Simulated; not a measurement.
The numbers below are computed, except where a source is named.
The thorium ion Th+, configuration [Rn] 6d1 7s2.

Level of theory: scalar-relativistic Kohn-Sham, PBEsol, spin-polarised, spherical densities, finite nucleus; open shells are filled with parallel spins first (spin-orbit coupling, left out, can overturn this in heavy ions); Fermi nuclear charge, rms radius 5.7848 fm (a radial shooting solver on a logarithmic mesh with Libxc functionals).

Energy parts (eV):
part                       energy
total                  -719106.97
kinetic                 837183.93
electron-nucleus      -1812119.21
Hartree                 267978.67
exchange-correlation    -12150.36

Orbitals (lengths in bohr, moments of r in powers of bohr; r(90%) holds 90 % of the orbital's charge):
orbital	occ.	eigenvalue (eV)	r(90%)	<1/r>	<r>	<r^4>
1s down	1	-109881.9	0.0261	117.9	0.01411	2.204e-07
1s up	1	-109881.9	0.0261	117.9	0.01411	2.204e-07
2s up	1	-20385.22	0.0925	27.77	0.05925	0.00003050
2s down	1	-20385.20	0.0925	27.77	0.05925	0.00003050
2p up	3	-17075.88	0.0897	23.48	0.05487	0.00002715
2p down	3	-17075.87	0.0897	23.48	0.05487	0.00002715
3s up	1	-5115.102	0.224	10.26	0.1528	0.001078
3s down	1	-5115.095	0.224	10.26	0.1528	0.001078
3p up	3	-4190.548	0.234	9.043	0.1565	0.001265
3p down	3	-4190.540	0.234	9.043	0.1565	0.001265
3d up	5	-3357.684	0.220	8.412	0.1422	0.0009745
3d down	5	-3357.672	0.220	8.412	0.1422	0.0009745
4s up	1	-1291.268	0.475	4.468	0.3319	0.02211
4s down	1	-1291.254	0.475	4.468	0.3319	0.02211
4p up	3	-988.7648	0.515	3.953	0.3566	0.03042
4p down	3	-988.7515	0.515	3.953	0.3566	0.03042
4d up	5	-674.0695	0.549	3.570	0.3707	0.03865
4d down	5	-674.0537	0.549	3.570	0.3707	0.03865
4f up	7	-337.0594	0.576	3.221	0.3702	0.04686
4f down	7	-337.0423	0.576	3.221	0.3702	0.04685
5s up	1	-290.4145	0.985	1.995	0.6975	0.4148
5s down	1	-290.3663	0.985	1.995	0.6975	0.4149
5p up	3	-198.0785	1.12	1.726	0.7848	0.6834
5p down	3	-198.0338	1.12	1.725	0.7848	0.6833
5d up	5	-98.4422	1.35	1.421	0.9288	1.456
5d down	5	-98.3998	1.35	1.421	0.9287	1.453
6s up	1	-53.4304	2.17	0.8577	1.533	9.787
6s down	1	-53.2190	2.16	0.8604	1.528	9.663
6p up	3	-30.8249	2.68	0.6921	1.865	22.44
6p down	3	-30.4388	2.67	0.6957	1.857	22.10
7s up	1	-10.3334	5.23	0.3423	3.679	327.0
7s down	1	-9.8921	5.32	0.3370	3.728	347.1
6d up	1	-9.8137	4.25	0.4483	2.837	138.8
6d down	0	-9.2668	4.31	0.4464	2.859	146.7

The highest occupied level is 6d up at -9.814 eV. Spin moment in Bohr magnetons: 1.

Timing: the calculation behind this took 0.37 s (wall time) on one thread (processor not recorded).
